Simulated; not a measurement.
Values are calculated unless marked as measured or tabulated.
Species: Cm64+. Configuration: [Ar] 3d10 4s2 4p2.

Level of theory: Dirac Kohn-Sham, BLYP, spin-unpolarised, spherical densities, finite nucleus; open shells fill j = l - 1/2 first; Fermi nuclear charge, rms radius 5.8153 fm (a radial shooting solver on a logarithmic mesh with Libxc functionals).

Energy parts (Ry):
| part | energy |
|---|---|
| total | -55562.1034 |
| kinetic | 71282.3221 |
| electron-nucleus | -134934.3970 |
| Hartree | 8810.2847 |
| exchange-correlation | -720.3132 |

Orbitals (lengths in bohr, moments of r in powers of bohr; <r^-3> diverges for s and p1/2; r(max) is where P^2 peaks; r(90%) holds 90 % of the orbital's charge):
[
 {"orbital": "1s1/2", "occ.": "2", "eigenvalue (Ry)": "-9731.606", "<r^2>": "0.0002319", "r(90%)": "0.0238", "<r^-3>": "-", "r(max)": "0.007511"},
 {"orbital": "2s1/2", "occ.": "2", "eigenvalue (Ry)": "-2083.838", "<r^2>": "0.003377", "r(90%)": "0.0838", "<r^-3>": "-", "r(max)": "0.04542"},
 {"orbital": "2p1/2", "occ.": "2", "eigenvalue (Ry)": "-2026.050", "<r^2>": "0.002299", "r(90%)": "0.0723", "<r^-3>": "-", "r(max)": "0.03198"},
 {"orbital": "2p3/2", "occ.": "4", "eigenvalue (Ry)": "-1676.282", "<r^2>": "0.003448", "r(90%)": "0.0865", "<r^-3>": "41500", "r(max)": "0.04141"},
 {"orbital": "3s1/2", "occ.": "2", "eigenvalue (Ry)": "-736.4154", "<r^2>": "0.02121", "r(90%)": "0.200", "<r^-3>": "-", "r(max)": "0.1274"},
 {"orbital": "3p1/2", "occ.": "2", "eigenvalue (Ry)": "-710.5573", "<r^2>": "0.01887", "r(90%)": "0.192", "<r^-3>": "-", "r(max)": "0.1175"},
 {"orbital": "3p3/2", "occ.": "4", "eigenvalue (Ry)": "-625.6806", "<r^2>": "0.02436", "r(90%)": "0.216", "<r^-3>": "11010", "r(max)": "0.1355"},
 {"orbital": "3d3/2", "occ.": "4", "eigenvalue (Ry)": "-586.1219", "<r^2>": "0.01801", "r(90%)": "0.192", "<r^-3>": "1974", "r(max)": "0.1035"},
 {"orbital": "3d5/2", "occ.": "6", "eigenvalue (Ry)": "-569.0177", "<r^2>": "0.01943", "r(90%)": "0.199", "<r^-3>": "1483", "r(max)": "0.1082"},
 {"orbital": "4s1/2", "occ.": "2", "eigenvalue (Ry)": "-361.9063", "<r^2>": "0.08169", "r(90%)": "0.382", "<r^-3>": "-", "r(max)": "0.2678"},
 {"orbital": "4p1/2", "occ.": "2", "eigenvalue (Ry)": "-350.4086", "<r^2>": "0.07888", "r(90%)": "0.378", "<r^-3>": "-", "r(max)": "0.2614"},
 {"orbital": "4p3/2", "occ.": "0", "eigenvalue (Ry)": "-320.6834", "<r^2>": "0.09455", "r(90%)": "0.412", "<r^-3>": "4032", "r(max)": "0.2890"},
 {"orbital": "4d3/2", "occ.": "0", "eigenvalue (Ry)": "-303.6541", "<r^2>": "0.08609", "r(90%)": "0.399", "<r^-3>": "729.8", "r(max)": "0.2706"},
 {"orbital": "4d5/2", "occ.": "0", "eigenvalue (Ry)": "-297.5492", "<r^2>": "0.09021", "r(90%)": "0.408", "<r^-3>": "539.5", "r(max)": "0.2777"},
 {"orbital": "5s1/2", "occ.": "0", "eigenvalue (Ry)": "-215.4213", "<r^2>": "0.2309", "r(90%)": "0.631", "<r^-3>": "-", "r(max)": "0.4703"}
]

The highest occupied level is 4p1/2 at -4767.6 eV. The density falls to 0.001 e/bohr^3 at r = 0.70 bohr.

Timing: the calculation behind this needed 0.08 s of wall time on one thread (processor not recorded).
